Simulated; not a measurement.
Program: an electronic-structure code. Geometries: PBE0-D4/def2-TZVP. ΔE: electronic, gas phase. CBS: MP2 limit from def2 TZ/QZ plus the TZ coupled-cluster correction, frozen cores. This one scheme is used for every species. DFT in def2-TZVPP. B3LYP here is the variant with VWN-RPA as its local correlation; programs differ in this. One conformer a species, not always the lowest.

`CSB(C)N` + H₂O → `CSB(C)O` + NH₃  (formal hydrolysis of a B–N bond)

(1) Is it downhill or uphill in electronic energy at CCSD(T)/CBS, and by how much? (An estimate is asked.)

(2) What do these levels give: PBE-D4, r2SCAN-D4, B3LYP-D4, PBE, r2SCAN, PBE0, B3LYP, HF/def2-TZVPP, SCS-MP2/def2-TZVPP, HF/def2-QZVPP, SCS-MP2/def2-QZVPP, HF/CBS(def2)? (Estimate.)

Largest T1 diagnostic among the species: 0.012.

## Answers

(1) The program gave: Downhill: ΔE = -3.1 kcal/mol.

(2) The calculation gave: PBE-D4 -3.6, r2SCAN-D4 -4.4, B3LYP-D4 -3.7, PBE -4.0, r2SCAN -4.5, PBE0 -3.6, B3LYP -4.5, HF/def2-TZVPP -5.1, SCS-MP2/def2-TZVPP -3.7, HF/def2-QZVPP -5.1, SCS-MP2/def2-QZVPP -3.3, HF/CBS(def2) -5.0 kcal/mol.

In def2-TZVPP, CCSD(T) changes the Hartree–Fock value by +1.3 kcal/mol (the triples alone add +0.0 kcal/mol) and MP2 changes it by +2.0 kcal/mol. The D4 term adds +0.8 kcal/mol with B3LYP and +0.4 kcal/mol with PBE0; it sums over pairs of atoms, weighted by their polarisabilities, and B3LYP, whose exchange is more repulsive, gets the larger term.

Wall times of runs on species here (3 to 13 atoms): PBE0-D4/def2-TZVPP single point (4 runs), 0.2 to 3.4 s each; CCSD(T)/def2-TZVPP single point (4 runs), 0.3 s to 3.4 min each. They ran on 2 to 4 threads of various AMD EPYC and Arm Neoverse processors (where recorded). Some hosts were shared with other jobs. The program was a development build.
